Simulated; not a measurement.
**Question.** Name a neutral molecule of B, C, Si and H with HOMO–LUMO gap (B3LYP/def2-TZVPP) between 5.05 and 5.35 eV and LUMO energy (ωB97M-V/def2-TZVPP) between -0.10 and 0.20 eV (PBE0-D4/def2-TZVP geometry).

**Answer.** `B1CC[SiH2]1` (5.11 eV, 0.09 eV); `BB[SiH2]C` (5.30 eV, -0.08 eV); `BC(=C)C[SiH3]` (5.17 eV, -0.06 eV); `C=CB(C)[SiH3]` (5.17 eV, -0.08 eV). Other molecules can fit too; these were computed, each in one conformer that needn't be the lowest.

B3LYP here is the variant with VWN-RPA as its local correlation; programs differ in this.

Wall times of runs on species here: PBE0-D4/def2-TZVP vibrational analysis (3 runs), 2.5 to 3.5 min each. They ran on 2 to 4 threads of various Arm Neoverse and Intel Xeon processors. Shared hosts; development build.
